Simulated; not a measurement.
One change: `[SiH3]C1=NCO1` becomes `[SeH]C1=NCO1`.

PBE0-D4/def2-TZVP geometries, multiplicity 1. Each molecule was computed in one conformer, which needn't be the lowest.

Scalar relativity is left out up to krypton.

```
                               property  `[SiH3]C1=NCO1`
HOMO–LUMO gap (ωB97M-V/def2-TZVPP) / eV            11.66
    LUMO energy (B3LYP/def2-TZVPP) / eV            -0.95
   HOMO–LUMO gap (PBE0/def2-TZVPP) / eV             7.26
     LUMO energy (PBE0/def2-TZVPP) / eV            -0.73
    HOMO energy (B3LYP/def2-TZVPP) / eV            -7.73
    HOMO–LUMO gap (PBE/def2-TZVPP) / eV             4.96
```

Task: What does the change do to each property? (Estimate.)

Result: the program gave:
```
                               property  `[SeH]C1=NCO1`  shift
HOMO–LUMO gap (ωB97M-V/def2-TZVPP) / eV           10.88  -0.78
    LUMO energy (B3LYP/def2-TZVPP) / eV           -0.73   0.22
   HOMO–LUMO gap (PBE0/def2-TZVPP) / eV            6.75  -0.51
     LUMO energy (PBE0/def2-TZVPP) / eV           -0.46   0.27
    HOMO energy (B3LYP/def2-TZVPP) / eV           -6.98   0.75
    HOMO–LUMO gap (PBE/def2-TZVPP) / eV            4.66  -0.30
```

With PBE0 the HOMO rises by 0.77 eV and the LUMO rises by 0.27 eV, so the gap narrows by about 0.50 eV. PBE moves the HOMO by 0.58 eV and ωB97M-V by 0.95 eV.

B3LYP here is the variant with VWN-RPA as its local correlation; programs differ in this.

Spin–orbit coupling is left out; it splits and shifts lone-pair levels of the heavy atoms by tenths of an eV.

Positive LUMOs are unbound, so they and the gaps depend on the basis.

Wall times of runs on species here (8 to 10 atoms): PBE0-D4/def2-TZVPP single point (2 runs), 2.2 to 2.7 s each; wB97M-V/def2-TZVPP single point (2 runs), 9 to 10 s each; PBE0-D4/def2-TZVP relaxation (2 runs), 16 to 24 s each. They ran on 4 threads of Arm Neoverse V1 or Arm Neoverse V2. The hosts were shared, and the program was a development build.
